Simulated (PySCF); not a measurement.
# Levels of Ds¹⁰⁵⁺ from EOM-EA-GCCSD

Reference: closed-shell Ds¹⁰⁶⁺, [He] 2s2; one electron is added. Calculated with PySCF 2.14, two-component X2C-1e with screened spin-orbit coupling, an uncontracted even-tempered set (16 s from 32 bohr⁻², ratio 2.6; 14 p from 41 bohr⁻², ratio 2.6; 7 d from 42 bohr⁻², ratio 2.8; 4 f from 790 bohr⁻², ratio 2.8); frozen nothing; the 24 highest virtual spinors dropped; of the others 56 kept and the rest restored at second order. No Breit or QED terms. Binding energies in eV.

| level | Koopmans |
| --- | --- |
| 2p1/2 | 50705.1 |
| 2p3/2 | 40341.9 |

Q: How does correlation move these levels?

A: 2p1/2: second order 50703.1, EOM-CCSD 50696.9; 2p3/2: second order 40343.6, EOM-CCSD 40343.5.

For comparison, the ionisation energy of Ds¹⁰⁵⁺ is 50700 ± 600 eV (theoretical estimate listed by NIST; NIST Atomic Spectra Database, ionization energies).

Only part of the computed levels is shown.

The PySCF run behind this needed 2.6 s of wall time on one thread of AMD EPYC 7R13. The host was shared with other jobs. Work shared with other runs, such as the integrals, isn't counted.
